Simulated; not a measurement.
Reactions of C3H4BN (`C#CBN=C`).

Calculated with an electronic-structure code (gas phase, PBE0-D4/def2-TZVP geometries, no zero-point term in ΔE). CCSD(T)/CBS is the MP2 limit (def2-TZVPP, def2-QZVPP) plus CCSD(T) − MP2 in def2-TZVPP, frozen cores. This one scheme is used for every species, atoms too. DFT in def2-TZVPP. No spin–orbit coupling; open shells (•) take unrestricted orbitals. Spin–orbit coupling would lower the free atoms: a little for B, C. One conformer a species, not always the lowest.

```csv
reaction,r2SCAN-D4 (kJ/mol),B2PLYP (kJ/mol)
`C#CBN=C` + NH₃ → `C#CBN` + `C=N`,-24,-31
`C#CBN=C` + H–F → `C#CBF` + `C=N`,-25,-34
`C#CBN=C` → B• + 3 C• + 4 H• + N•,3947,3918
`C#CBN=C` + PH₃ → `C#CBP` + `C=N`,81,83
```

(1) Give the CCSD(T)/CBS values in the same order. (Estimate.)

Largest T1 diagnostic: 0.017, for `C#CBP`.

Results:

(1) The calculation gave: -34, -30, 3905, 75 kJ/mol.

Wall-clock times of runs on species here: PBE0-D4/def2-TZVP vibrational analysis (8 runs), 1.2 s to 3.9 min each. They ran on 2 threads of various AMD EPYC, Arm Neoverse and Intel Xeon processors (where recorded). Some shared hosts; development build.
